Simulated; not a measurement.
Initial-state core-level shifts of neutral livermorium when its valence configuration changes from [Rn] 5f14 6d10 7s2 7p4. All-electron calculation, Dirac Kohn-Sham, BLYP, spin-unpolarised, spherical densities, finite nucleus; open shells fill j = l - 1/2 first; Fermi nuclear charge, rms radius 6.12 fm (estimated from 0.836 A^(1/3) + 0.57 fm). Program: a radial shooting solver on a logarithmic mesh with Libxc functionals. Shifts are changes of the shell-averaged eigenvalues in eV (positive: less bound); the change of the density at the nucleus, which sets a Mossbauer isomer shift, is in e/bohr^3, on a base of 5.053e+07.

| valence | 2s | 3s | 3d | 6s | density at nucleus |
|---|---|---|---|---|---|
| 5f14 6d9 7s2 7p5 | -5.118 | -5.101 | -5.113 | -4.810 | +814 |
| 5f14 6d10 7s1 7p5 | -2.736 | -2.730 | -2.725 | -2.684 | -3566 |
| 5f14 6d10 7s1.5 7p4.5 | -1.388 | -1.385 | -1.383 | -1.363 | -1744 |
| 5f12 6d10 7s2 7p6 | -31.215 | -33.414 | -33.432 | -19.627 | +5182 |
| 5f14 6d9.5 7s1.5 7p5 | -3.918 | -3.907 | -3.910 | -3.742 | -1407 |
| 5f13.5 6d9.5 7s2 7p5 | -10.262 | -10.789 | -10.800 | -7.319 | +1686 |
| 5f14 6d9 7s1 7p6 | -7.750 | -7.725 | -7.731 | -7.370 | -3023 |
| 5f13.5 6d10 7s1.5 7p5 | -9.043 | -9.576 | -9.578 | -6.239 | -567 |
| 5f14 6d10 7p6 | -5.338 | -5.326 | -5.314 | -5.227 | -7426 |

Run times: 10 timed runs behind this took 0.27 to 0.28 s of wall time each (median 0.27 s), on one thread of Arm Neoverse N1. The hosts were shared, so the times are rough.
